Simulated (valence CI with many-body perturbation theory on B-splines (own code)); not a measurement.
## Ac84+: magnetic and hyperfine properties of the levels

Computed by valence CI with perturbative core correlation (CI+MBPT): three valence electrons over a frozen Dirac-Fock core [He], radial functions for each j: 11 s, 11 p, 9 d, 7 f, 5 g, 2 h, 1 i, with the one-electron correlation potential Σ1, the two-electron term Σ2, the three-electron term Σ3, Breit, model QED; selected CI, second order for the rest (own B-spline code, finite nucleus).

No measured spectrum was set against this ion. As an estimate, large intervals hold to a few tenths of a per cent, small ones and those within an open d or f shell to about a per cent.

A/g_I is the dipole constant over the nuclear g factor μ/I (μ in nuclear magnetons, uniformly magnetised nucleus), B/Q the quadrupole constant per barn. Both hold the static response of the core; the bare values leave it out. Large factors of s and p1/2 electrons are usually good to 5 to 10 %; those of open d and f shells near neutrality can be off by tens of per cent, and small factors of p3/2, d and f electrons come from cancelling terms and can be off by a factor of two or in sign, in half-filled shells by more. B is blank for J = 1/2, where it vanishes, and for nearly pure S terms. Energies count from the lowest level.

Levels are named by their leading jj configuration (3d3/2^4 stands for four electrons in 3d with j = 3/2), which in mixed levels can hold well under half, so a name can repeat and another be missing. Letters in brackets count levels of one name in rising energy.

```
                     Level  E (Ry)      g  A/g_I (MHz)  A/g_I bare  B/Q (MHz/b)  B/Q bare
        (2s^2 2p1/2) J=1/2     0.0  0.588     2.01e+07    2.01e+07                       
        (2s 2p1/2^2) J=1/2    28.0  1.965     5.85e+07    5.79e+07                       
        (2s^2 2p3/2) J=3/2   255.5  1.280      1570000     1600000      3230000   3230000
(2s 2p1/2 2p3/2) J=3/2 [a]   275.5  1.594     1.32e+07    1.31e+07      2530000   2530000
    (2s 2p1/2 2p3/2) J=5/2   278.6  1.277     1.67e+07    1.66e+07      2970000   2970000
    (2s 2p1/2 2p3/2) J=1/2   285.9  1.276    -2.36e+07   -2.34e+07                       
(2s 2p1/2 2p3/2) J=3/2 [b]   285.9  0.960       -70100       18900      1520000   1520000
     (2p1/2^2 2p3/2) J=3/2   314.6  1.287      1480000     1550000      3150000   3150000
        (2s 2p3/2^2) J=5/2   532.3  1.402     1.30e+07    1.30e+07       248000    248000
        (2s 2p3/2^2) J=1/2   542.8  1.907     5.90e+07    5.84e+07                       
        (2s 2p3/2^2) J=3/2   542.8  1.151     -9940000    -9760000      -199000   -200000
     (2p1/2 2p3/2^2) J=3/2   565.2  1.418     -2250000    -2150000        99600     99700
     (2p1/2 2p3/2^2) J=5/2   566.8  1.141      5240000     5270000        -7690     -7700
     (2p1/2 2p3/2^2) J=1/2   572.5  0.588     2.02e+07    2.01e+07                       
           (2p3/2^3) J=3/2   824.9  1.273      1510000     1580000     -3260000  -3270000
           (2s^2 3s) J=1/2  1219.8  1.970     1.74e+07    1.73e+07                       
        (2s^2 3p1/2) J=1/2  1228.8  0.643      6160000     6150000                       
   (2s 2p1/2 3s) J=1/2 [a]  1238.6  2.343     3.42e+07    3.39e+07                       
       (2s 2p1/2 3s) J=3/2  1241.0  1.501     3.22e+07    3.19e+07      -158000   -158000
   (2s 2p1/2 3s) J=1/2 [b]  1244.3  0.648     3.00e+07    2.99e+07                       
(2s 2p1/2 3p1/2) J=1/2 [a]  1246.1  0.240     -2870000    -2760000                       
    (2s 2p1/2 3p1/2) J=3/2  1248.5  1.056     2.85e+07    2.83e+07      -153000   -154000
(2s 2p1/2 3p1/2) J=1/2 [b]  1253.4  1.872     5.97e+07    5.91e+07                       
        (2p1/2^2 3s) J=1/2  1271.5  1.972     1.70e+07    1.68e+07                       
     (2p1/2^2 3p1/2) J=1/2  1278.4  0.633      6230000     6210000                       
        (2s^2 3p3/2) J=3/2  1304.2  1.310       488000      500000      1030000   1030000
        (2s^2 3d3/2) J=3/2  1309.5  0.776       305000      305000       199000    200000
(2s 2p1/2 3p3/2) J=3/2 [a]  1322.9  1.377      2470000     2460000      1010000   1010000
    (2s 2p1/2 3p3/2) J=5/2  1325.3  1.284     1.50e+07    1.49e+07       832000    833000
(2s 2p1/2 3p3/2) J=3/2 [b]  1326.1  1.230      8930000     8880000       330000    330000
    (2s 2p1/2 3p3/2) J=1/2  1326.3  1.338    -2.56e+07   -2.53e+07                       
(2s 2p1/2 3d3/2) J=3/2 [a]  1327.2  0.577     -4690000    -4620000       194000    195000
        (2s^2 3d5/2) J=5/2  1328.6  1.187      1270000     1260000       260000    261000
    (2s 2p1/2 3d3/2) J=5/2  1329.8  0.977     1.60e+07    1.59e+07        54700     55600
(2s 2p1/2 3d3/2) J=3/2 [b]  1331.3  1.115     1.57e+07    1.55e+07       155000    156000
    (2s 2p1/2 3d3/2) J=1/2  1331.6  0.447    -2.60e+07   -2.57e+07                       
(2s 2p1/2 3d5/2) J=5/2 [a]  1346.7  1.287      3450000     3410000       213000    214000
    (2s 2p1/2 3d5/2) J=7/2  1349.3  1.204     1.14e+07    1.13e+07        51100     52200
    (2s 2p1/2 3d5/2) J=3/2  1350.2  1.141    -1.45e+07   -1.44e+07       166000    167000
(2s 2p1/2 3d5/2) J=5/2 [b]  1350.3  1.074      1340000     1340000       292000    293000
```

Task: Take the isotope of mass number 227, with I = 3/2, μ = 1.1 μN and Q = 1.74 b. What is the hyperfine structure of (2s^2 2p3/2) J=3/2?

Result: From the table A = 1150000 MHz, B = 5620000 MHz. Shifts from the centre of gravity in MHz: F = 0: 2710000, F = 1: -1760000, F = 2: -5080000, F = 3: 3990000.

Cost: the calculation behind this took 1.9 min of wall time on one thread of Intel Xeon Platinum 8581C (Emerald Rapids). The host was shared, so the time is rough.
